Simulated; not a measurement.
Species: the scandium ion Sc7+. Configuration: [Ne] 3p2 4p2 (not the ground configuration).

Method: scalar-relativistic Kohn-Sham, r2SCAN, spin-unpolarised, spherical densities, finite nucleus; meta-GGA in the generalised Kohn-Sham scheme; Fermi nuclear charge, rms radius 3.5459 fm; computed with a radial shooting solver on a logarithmic mesh with Libxc functionals.

Energy parts (hartree):
part                       energy
total                  -739.29285
kinetic                 745.23750
electron-nucleus      -1677.36948
Hartree                 226.87014
exchange-correlation    -34.03100

Orbitals (lengths in bohr, moments of r in powers of bohr; r(90%) holds 90 % of the orbital's charge):
orbital  occ.  eigenvalue (hartree)   <1/r>      <r^4>  r(90%)
1s          2             -168.6901   20.77  0.0001328   0.130
2s          2             -23.71474   4.343    0.03256   0.527
2p          6             -20.50319   4.235    0.02640   0.499
3p          2              -5.92506   1.433      1.749    1.43
4p          2              -2.69894  0.6835      30.53    2.89

The highest occupied level is 4p at -73.442 eV. Summed over all electrons, <r^2> = 12.44 bohr^2, which gives a Langevin (diamagnetic) susceptibility term of -9.86 x 10^-6 cm^3/mol.

Run time: the run behind this needed 0.07 s (wall time) on one thread (processor not recorded).
